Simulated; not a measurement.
Results of a calculation; reference values are marked as such.
Task: The table gives one normalised radial function P(r) = r R(r) (large component) of U56+ in [Kr] (r in bohr). Level of theory: Dirac Kohn-Sham, BLYP, spin-unpolarised, spherical densities, finite nucleus; Fermi nuclear charge, rms radius 5.8571 fm (a radial shooting solver on a logarithmic mesh with Libxc functionals).

r            P
0.0008769   0.0057
0.001257    0.0110
0.001802    0.0212
0.002562    0.0396
0.003672    0.0741
0.005221    0.1335
0.007483    0.2359
0.01064     0.3921
0.01525     0.6126
0.02186     0.8516
0.03108     0.9712
0.04455     0.7349
0.06335    -0.0286
0.0908     -1.0523
0.1291     -1.2580
0.1851      0.1655
0.2652      1.9251
0.3771      1.8190
0.5406      0.5877
0.7686      0.0589

Which n and l does it have? It may be an empty orbital.

Result: n = 4, l = 1: the number of nodes gives n - l - 1 = 2, the rise at small r points to l (this Dirac orbital starts outside the nucleus as r^gamma with gamma = sqrt((l + 1)^2 - (Z/c)^2) = 1.88; the j = 3/2 orbital of l + 1 starts with the same power, but with a smaller coefficient, and then steepens), and the extent must fit the shell. The curve is that of 4p3/2; the two j differ most near the nucleus, where j = l - 1/2 has the larger amplitude, and in heavy atoms j = l - 1/2 is also the more compact. 4p3/2: eigenvalue -3571.1 eV, 2 radial nodes at r = 0.0627, 0.180 bohr, <r> = 0.311 bohr, 90 % of the charge inside 0.443 bohr.

Run time: the run behind this took 0.08 s on one thread (processor not recorded).
